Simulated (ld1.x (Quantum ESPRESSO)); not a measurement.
## caesium: TM pseudisation with PBE, scalar-relativistic reference atom.

caesium, norm-conserving Troullier–Martins (Kleinman–Bylander form), made with ld1.x (Quantum ESPRESSO) 7.5 (PBE, scalar-relativistic). Core [Kr] 4d10, reference 5s2 5p6 5d0 6s1 6p0. Waves: 5s (bound): rc 2.10 bohr; 5p (bound): rc 3.20 bohr; 5d (bound, empty): rc 4.20 bohr. Local part: all-electron potential smoothed inside 2.50 bohr (lloc = -1). Core correction: Bessel-smoothed model core inside 1.30 bohr.

Occupied shells without a wave of their own: 6s. They enter only through the test configuration that unscreens the potential, and ld1.x also counts them in the model core charge.

What the tests gave:

* Cutoffs needed: 30 Ry and 40 Ry (the cutoffs (Ry, on a coarse ladder) from which the occupation-weighted sum of valence levels, in a spherical-Bessel basis at the reference potential, stays within 10 and 1 mRy of its value at 400 Ry)
* Ghost test: no extra level below or beside the all-electron valence levels (s, p, d, f tested) (spherical-Bessel basis up to 400 Ry, 20 bohr box)
* Largest excitation error: -110 meV (all-electron minus pseudo) for 5s2 5p6 5d0 6s0 6p0, out of 7 test configurations

ld1.x takes every shell without a wave as core, so the model core holds the 6s electrons as well and exchange and correlation see them twice. This cancels in the reference configuration, but the file is broken for other ones, and its errors say nothing about a proper core correction.

Generation and tests took about 1.4 s on one core of a shared server CPU.
